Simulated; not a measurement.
trans-[Co(NCS)2(acac)2]- (C12H14CoN2O4S2⁻). Charge -1, multiplicity 1. Geometry PBE-D4/def2-SVP.

Cartesian coordinates in Å:
```
Co 0.002 0.001 0.003
N 0.752 1.305 1.130
C 1.196 2.173 1.814
S 1.812 3.350 2.757
N -0.748 -1.303 -1.123
C -1.199 -2.157 -1.822
S -1.821 -3.317 -2.782
O -1.056 -0.644 1.455
C -0.671 -1.551 2.262
C -1.682 -1.886 3.341
C 0.567 -2.228 2.228
C 1.567 -1.980 1.264
C 2.863 -2.765 1.304
O 1.504 -1.134 0.314
H -1.331 -2.689 4.015
H -1.897 -0.973 3.934
H -2.635 -2.193 2.864
H 0.762 -2.992 2.993
H 2.896 -3.485 2.144
H 3.714 -2.059 1.389
H 2.988 -3.310 0.347
O 1.060 0.647 -1.448
C 0.673 1.550 -2.258
C 1.688 1.890 -3.331
C -0.567 2.224 -2.227
C -1.566 1.977 -1.261
C -2.869 2.751 -1.311
O -1.501 1.135 -0.308
H 1.327 2.676 -4.021
H 2.629 2.226 -2.850
H 1.928 0.974 -3.908
H -0.764 2.984 -2.995
H -2.890 3.490 -2.134
H -3.021 3.271 -0.343
H -3.711 2.040 -1.433
```

The 6-31G sets use Cartesian d functions. B3LYP takes the VWN-RPA correlation. Single mean-field runs in def2-TZVP are fitted with def2-universal-jkfit. The restricted singlet is unstable towards broken spin symmetry in Hartree–Fock (as tested in another run); at HF/STO-3G, PBE-D4/def2-TZVP, B3LYP-D4/6-31G, PBE0-D4/def2-SVP and others this wasn't settled.

Problem. Estimate the orbital energies around the gap (eV) with HF/STO-3G, PBE-D4/def2-TZVP, B3LYP-D4/6-31G, PBE0-D4/def2-SVP, ωB97X-V/def2-TZVP.

Solution. 
| orbital | HF/STO-3G | PBE-D4/def2-TZVP | B3LYP-D4/6-31G | PBE0-D4/def2-SVP | ωB97X-V/def2-TZVP |
| --- | --- | --- | --- | --- | --- |
| HOMO−5 | -3.17 | -2.48 | -3.56 | -3.82 | -6.19 |
| HOMO−4 | -2.90 | -2.37 | -3.30 | -3.62 | -5.99 |
| HOMO−3 | -1.20 | -1.86 | -2.66 | -2.74 | -5.26 |
| HOMO−2 | -1.18 | -1.85 | -2.62 | -2.72 | -5.24 |
| HOMO−1 | -1.06 | -1.53 | -2.47 | -2.58 | -5.09 |
| HOMO | -1.06 | -1.52 | -2.43 | -2.57 | -5.08 |
| LUMO | 9.15 | -0.14 | 1.11 | 1.22 | 3.30 |
| LUMO+1 | 9.21 | -0.04 | 1.30 | 1.49 | 3.55 |
| LUMO+2 | 13.26 | 0.61 | 1.47 | 1.64 | 3.57 |
| LUMO+3 | 13.47 | 0.62 | 1.51 | 1.70 | 3.66 |
| LUMO+4 | 13.64 | 2.70 | 4.39 | 4.08 | 5.16 |
| LUMO+5 | 13.91 | 2.92 | 4.54 | 4.40 | 5.54 |

Timing: 5 timed runs behind this (inputs of 35 atoms) needed 2.4 to 11 s of wall time each (median 4.3 s), on one NVIDIA H100 GPU, with 2 threads of AMD EPYC 7R13. Of these: B3LYP-D4/6-31G single point, 3.8 s; PBE0-D4/def2-SVP single point, 4.3 s; PBE-D4/def2-TZVP single point, 4.4 s; wB97X-V/def2-TZVP single point, 11 s. Launch command: `dft run in.yaml --threads 2 --pin off --events-out ev --progress --plain --max-ram 22528MiB --backend cuda --devices 0, --max-vram 18GiB`. This isn't a like-for-like benchmark. The hosts and some GPUs were shared, and the program was a development build.
